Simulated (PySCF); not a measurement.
**At (astatine, neutral) across methods**

[Xe] 4f14 5d10 6s2 6p4 7s1, high-spin 4P determinant (an excited configuration). Computed with PySCF 2.14 in aug-cc-pVQZ-PP with one added diffuse shell each of s, p, d, f, g type with ECP60MDF (8s8p6d4f3g, 117 functions), with a scalar-relativistic core potential.

| method | E (hartree) | mean ε 6p α (eV) | mean ε 6p β (eV) | mean ε 7s α (eV) | Σ⟨r²⟩ (bohr²) | ⟨S²⟩ |
| --- | --- | --- | --- | --- | --- | --- |
| PBE0 | -262.2552 | -11.523 | -10.007 | -2.626 | 96.75 | 3.753 |
| UHF | -261.15752 | -14.654 | -12.606 | -3.467 | 102.3 | 3.759 |
| r2SCANh | -262.3395 | -11.225 | -9.642 | -2.424 | 96.95 | 3.755 |
| M06-2X | -262.1349 | -12.925 | -11.187 | -3.049 | 95.96 | 3.757 |
| r2SCAN | -262.3594 | -10.780 | -9.231 | -2.268 | 96.98 | 3.755 |
| PBE | -262.2694 | -10.231 | -8.851 | -2.235 | 96.26 | 3.753 |
| LDA | -261.9273 | -10.307 | -9.007 | -2.365 | 94.76 | 3.751 |

Task: Estimate the same row for TPSSh.

Result: E (hartree) = -262.1657; mean ε 6p α (eV) = -10.866; mean ε 6p β (eV) = -9.438; mean ε 7s α (eV) = -2.298; Σ⟨r²⟩ (bohr²) = 97.13; ⟨S²⟩ = 3.753.

Energies and moments cover only the electrons outside the core potential. Spin-orbit coupling is strong in this species (close to jj coupling), so the high-spin LS determinant is a model state, not a physical level. The outer electron is Rydberg-like, and this basis confines it to a smaller radius and binds it less than a complete one would.
